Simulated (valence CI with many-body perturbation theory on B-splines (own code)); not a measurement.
## Rf⁹¹⁺: one-electron terms

Computed by relativistic CI+MBPT: three valence electrons over a frozen Dirac-Fock core [Ne], radial functions for each j: 11 s, 11 p, 9 d, 7 f, 5 g, 2 h, 1 i, with the one-electron correlation potential Σ1, the two-electron term Σ2, the three-electron term Σ3, Breit, model QED; selected CI, second order for the rest (own B-spline code, finite nucleus).

No measured spectrum was set against this ion. As an estimate, large intervals hold to a few tenths of a per cent, small ones and those within an open d or f shell to about a per cent.

These are the spectroscopic orbitals of the CI (the correlating ones are not listed), shaped by the core and the other valence electrons. h is the expectation value of the core's Dirac-Fock operator, without the valence repulsion; Σ1 is computed up to l = 3 at one energy for each symmetry, that of its lowest orbital but kept below the first core excitation, so for empty shells it is not the orbital's own correlation shift; Breit and QED include the response of the core.

```csv
Orbital,h (hartree),Σ1 (cm⁻¹),Breit (cm⁻¹),QED (cm⁻¹),⟨r⟩ (bohr)
3s1/2,-614.05,-9561,182043,160653,0.1140
4s1/2,-328.7,-3209,68685,63626,0.2148
5s1/2,-203.74,-1472,32217,30955,0.3487
6s1/2,-138.37,-802,17850,17319,0.5149
3p1/2,-603.74,-13097,307572,35673,0.1054
4p1/2,-324.51,-4380,116258,13926,0.2074
5p1/2,-201.67,-2027,54039,6810,0.3420
6p1/2,-137.21,-1108,30011,3820,0.5092
3p3/2,-528.05,-8461,125504,36009,0.1228
4p3/2,-293.65,-3120,50183,14804,0.2308
5p3/2,-186.25,-1505,29818,7451,0.3716
6p3/2,-128.45,-844,16954,4262,0.5448
3d3/2,-517.3,-11582,119276,-1018,0.1036
4d3/2,-289.56,-3447,45181,226,0.2128
5d3/2,-184.25,-1566,21863,244,0.3546
3d5/2,-502.3,-8516,56109,5778,0.1085
4d5/2,-283.08,-2495,20395,2941,0.2189
5d5/2,-180.92,-1137,10298,1606,0.3621
4f5/2,-281.12,-2623,4510,-890,0.1888
5f5/2,-179.94,-1290,3124,-445,0.3325
4f7/2,-278.3,-2306,1649,645,0.1919
5f7/2,-178.49,-1121,1122,343,0.3361
5g7/2,-178.34,,108,-257,0.2938
5g9/2,-177.49,,31.9,199,0.2961
```

Among the shells of the start configuration 3s2 3p1, Σ1 is largest in size for 3p1/2, where it is 0.0099 % of h.

Lowest root of each symmetry, sizes in configuration state functions:

| J | Parity | Roots | Reference | Variational | Second order | Change by selected CI (cm⁻¹) | Change by second order (cm⁻¹) |
| --- | --- | --- | --- | --- | --- | --- | --- |
| 1/2 | even | 9 | 57 | 7357 | 824 | -13962 | 0 |
| 3/2 | even | 13 | 84 | 12243 | 1730 | -9353 | 0 |
| 5/2 | even | 12 | 78 | 13947 | 7290 | -10635 | -1 |
| 7/2 | even | 6 | 45 | 12037 | 14007 | -11401 | -2 |
| 9/2 | even | 3 | 22 | 8757 | 10232 | -10078 | -3 |
| 1/2 | odd | 8 | 65 | 6958 | 1198 | -13453 | 0 |
| 3/2 | odd | 12 | 101 | 11732 | 2261 | -11180 | 0 |
| 5/2 | odd | 10 | 92 | 13132 | 8093 | -11583 | -1 |
| 7/2 | odd | 5 | 65 | 11428 | 10194 | -11927 | -2 |
| 9/2 | odd | 2 | 33 | 8051 | 5886 | -6904 | -4 |

The run behind this needed 98 s of wall time on one thread of Arm Neoverse V1. The host was shared, so the time is rough.
